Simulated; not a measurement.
Species: Ra2+. Configuration: [Rn]. Calculated with a radial shooting solver on a logarithmic mesh with Libxc functionals: Dirac Kohn-Sham, PBE, spin-unpolarised, spherical densities, point nucleus.

Radial electron density D(r) = 4 pi r^2 rho(r):

```
   r/bohr * D(r) (the largest magnitude, 168, reaches the edge; | marks zero)
 0.001402 |        *
 0.001619 |          *
 0.001885 |             *
 0.002194 |               *
 0.002534 |                  *
  0.00295 |                     *
 0.003406 |                         *
 0.003966 |                            *
 0.004617 |                                *
 0.005332 |                                   *
 0.006207 |                                      *
 0.007226 |                                         *
 0.008345 |                                          *
 0.009715 |                                           *
  0.01122 |                                          *
  0.01306 |                                         *
  0.01521 |                                       *
  0.01756 |                                      *
  0.02044 |                                      *
  0.02361 |                                       *
  0.02749 |                                           *
    0.032 |                                               *
  0.03695 |                                                    *
  0.04302 |                                                      *
  0.05008 |                                                     *
  0.05784 |                                                  *
  0.06733 |                                             *
  0.07776 |                                           *
  0.09053 |                                             *
   0.1054 |                                                 *
   0.1217 |                                                    *
   0.1417 |                                                  *
    0.165 |                                          *
   0.1905 |                                  *
   0.2218 |                               *
   0.2561 |                                 *
   0.2982 |                                    *
   0.3471 |                                   *
   0.4009 |                            *
   0.4667 |                    *
    0.539 |              *
   0.6275 |           *
   0.7305 |          *
   0.8436 |        *
   0.9821 |      *
    1.143 |    *
     1.32 |   *
    1.537 |  *
    1.775 | *
    2.067 | *
    2.406 |*
    2.779 |*
    3.235 *
    3.766 *
    4.349 *
    5.063 *
    5.847 *
    6.807 *
```

D(r) has 4 maxima, at r = 0.00956, 0.0448, 0.125, 0.313 bohr, and minima at 0.0192, 0.0797, 0.224 bohr, inside which lie 2.05, 11.00, 30.11 electrons.

Timing: the calculation behind this took 0.27 s (wall time) on one thread of Arm Neoverse N1. The host was shared with other jobs, which can slow a run.
